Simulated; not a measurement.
Two structures of CH₇BO₂S, closed shell, reached by relaxing down either side of one saddle point (PBE0-D4/def2-TZVP). Energies are electronic, without zero-point energy. Basis: def2-TZVPP and def2-QZVPP; cores frozen in the correlated methods. Extrapolation: Hartree–Fock as exp(−7.88 √X), correlation as X^−2.97. First:

```tsv
atom	x (Å)	y (Å)	z (Å)
B1	-0.3065	-0.9546	-1.0723
S2	0.8948	-0.2900	-2.2771
O3	0.0961	-1.8827	-0.1674
O4	-1.6045	-0.5345	-1.0693
H5	0.8093	1.5186	0.6068
C6	0.2859	1.3403	1.5462
H7	1.9289	-1.0142	-1.8246
H8	-0.6221	-2.1456	0.4162
H9	-1.8181	0.1240	-1.7325
H10	0.7132	0.4644	2.0338
H11	0.3937	2.2090	2.1955
H12	-0.7708	1.1652	1.3446
```

Second:

```
12
angstrom
B -0.4339 0.0827 0.6406
S 1.0660 -0.9491 -3.0021
O 0.2389 -1.1065 0.5305
O -0.8762 0.7688 -0.4603
H 1.2893 0.3719 -3.0962
C -0.7208 0.6625 2.0671
H 2.1913 -1.1383 -2.2941
H 0.3496 -1.3945 -0.3813
H -0.6715 0.3241 -1.2892
H 0.0770 0.4204 2.7717
H -0.8712 1.7429 2.0489
H -1.6386 0.2151 2.4643
```

Problem. Which bonds change from the first to the second?

Solution. BH₃SO₂ ([OH][B]([OH])[SH]) + CH₄ → CH₅BO₂ ([CH3][B]([OH])[OH]) + H₂S; bonds formed: B1–C6, S2–H5; bonds broken: B1–S2, H5–C6.

Problem. Give the saddle point's structure and its height above each. (An estimate is asked for; the value comes from the calculation.)

Solution. Computed: 2.643 eV above the first and 2.068 eV above the second (CCSD(T) at an estimated basis limit (MP2 extrapolated from triple and quadruple zeta, plus CCSD(T) − MP2 in triple zeta)).
B1  (-0.359, -0.280, -0.166)
S2  (1.092, 0.180, -1.734)
O3  (-0.117, -1.557, 0.320)
O4  (-1.582, 0.175, -0.651)
H5  (0.723, 0.652, -0.143)
C6  (0.169, 0.827, 1.104)
H7  (1.984, -0.720, -1.292)
H8  (-0.626, -2.218, -0.153)
H9  (-1.730, -0.050, -1.571)
H10  (1.033, 0.516, 1.688)
H11  (0.154, 1.906, 0.943)
H12  (-0.739, 0.568, 1.655)
(Å)

The T1 diagnostic stays at or below 0.012. The end structure is not quite a true minimum (one mode of 51i cm⁻¹).

Labels in which every atom is bracketed show which atoms are joined, not bond orders.

For scale, one of the runs: CCSD(T)/def2-TZVPP, 264 basis functions, launched by `dft run in.yaml --threads 8 --pin off --events-out ev --progress --plain --max-ram 19148MiB`. Hardware: 8 CPU threads of an Arm Neoverse V2, shared host. Wall time 110 s; peak host memory 6.7 GiB.
